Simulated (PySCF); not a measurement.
Predicted microwave data (PBE0-D3(BJ)/def2-SVP geometry optimisation, gas phase in PySCF 2.14.0) for one isomer of C3H14N2OSi3:

```
Rotational constants : A = 2121, B = 453.7, C = 400.0 MHz
Dipole components    : |μa| = 0.52 D, |μb| = 0.04 D, |μc| = 1.35 D
Inertial defect      : -88.89 u·Å²
κ                    : -0.94
```

**Question.** Which structure is it? (One computed conformer of each.)
A. `[SiH3:1][O:2][SiH2:3][CH2:4][SiH:5]1[NH:6][CH2:7][CH2:8][NH:9]1` with Si1–O2–Si3–C4 -7°, O2–Si3–C4–Si5 -65°, Si3–C4–Si5–N6 148°, C4–Si5–N6–C7 -140°, Si5–N6–C7–C8 35°, N6–C7–C8–N9 -33°, C7–C8–N9–Si5 18°
B. `[CH3:1]/[CH:2]=[CH:3]\[O:4][SiH2:5][N:6]([SiH3:7])[SiH2:8][NH2:9]` with C2–C3–O4–Si5 -167°, C3–O4–Si5–N6 -155°, O4–Si5–N6–Si7 0°, Si5–N6–Si8–N9 -116°, N6–Si8–N9–H 63° and -88°

**Answer.** B. It is C/C=C\O[SiH2]N([SiH3])[SiH2]N, a near-prolate asymmetric top, point group C1. The candidates at the same level (rigid rotor, commonest isotopes):

| SMILES | A (MHz) | B (MHz) | C (MHz) | μa (D) | μb (D) | μc (D) | Δ (u·Å²) | point group | rotor |
| --- | --- | --- | --- | --- | --- | --- | --- | --- | --- |
| [SiH3]O[SiH2]C[SiH]1NCCN1 | 1459 | 742.1 | 548.1 | 2.62 | 0.52 | 0.23 | -105.45 | C1 | asymmetric top |
| C/C=C\O[SiH2]N([SiH3])[SiH2]N | 2121 | 453.7 | 400.0 | 0.52 | 0.04 | 1.35 | -88.89 | C1 | near-prolate asymmetric top |

`[SiH3]O[SiH2]C[SiH]1NCCN1` has B 64 % too high. No structure here is proved a minimum.

Of two timed runs behind this (PBE0-D3(BJ)/def2-SVP geometry optimisation; inputs of 23 atoms), the shorter took 13 min of wall time and the longer 15 min, on one thread (processor not recorded).
